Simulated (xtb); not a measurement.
xtb was given this input:
```
$ xtb mol.xyz --gfn 0 --json

# file mol.xyz
14

N      2.26898850    -0.34589154     0.26581677
C      0.91756321    -0.12718200     0.07978234
C      0.32384857     1.05784892     0.51488921
C     -1.03918263     1.24264988     0.39414758
C     -1.83576132     0.25579586    -0.16255361
C     -1.25309513    -0.92291663    -0.59783701
C      0.10910245    -1.11615687    -0.48096117
H      2.68780582    -1.05943881    -0.30846466
H      2.83930297     0.47425910     0.39407885
H      0.94292242     1.83040004     0.94949780
H     -1.48309267     2.16698132     0.73495964
H     -2.90066566     0.40457570    -0.25771264
H     -1.86492136    -1.69850304    -1.03570909
H      0.56087799    -2.03726852    -0.82217146
```

What does this run give for the partial charges in atom order, HOMO-LUMO gap, total energy?


* **partial charges in atom order**: N1 -1.19, C2 0.45, C3 -0.17, C4 -0.09, C5 -0.09, C6 -0.09, C7 -0.17, H8 0.40, H9 0.40, H10 0.12, H11 0.10, H12 0.10, H13 0.10, H14 0.12
* **HOMO-LUMO gap**: 3.81 eV
* **total energy**: -19.4487 Eh
